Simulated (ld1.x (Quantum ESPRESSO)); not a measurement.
Building the RRKJ potential for cadmium (LDA (PZ), scalar-relativistic).

cadmium, norm-conserving RRKJ (Kleinman–Bylander form), made with ld1.x (Quantum ESPRESSO) 7.5 (LDA (PZ), scalar-relativistic). Core [Ar] 3d10 4s2, reference 4p6 4d9 5s0 5p0 (charge +3). Waves: 5s (bound, empty): rc 1.75 bohr; 4p (bound): rc 1.60 bohr; 4d (bound): rc 1.35 bohr. Local part: all-electron potential smoothed inside 1.60 bohr (lloc = -1). Core correction: none.

All-electron outer shells of the reference configuration (LDA (PZ), scalar-relativistic, ld1.x):

| shell | level (eV) | outermost node (bohr) | outermost maximum (bohr) |
| --- | --- | --- | --- |
| 4s | -141.42 | 0.43 | 0.79 |
| 4p | -102.35 | 0.43 | 0.84 |
| 4d | -46.05 | 0.41 | 0.97 |
| 5s | -32.59 | 1.05 | 2.02 |
| 5p | -24.33 | 1.15 | 2.35 |

Q: Is a potential produced?

A: No. ld1.x (Quantum ESPRESSO) 7.5 stopped with "compute_chi: n is too large": the Bessel-function wave could not be built (negative determinant in compute_phi), and the routine for χ then failed on it.

The calculation behind this lasted 0.69 s of wall time on one thread (processor not recorded).
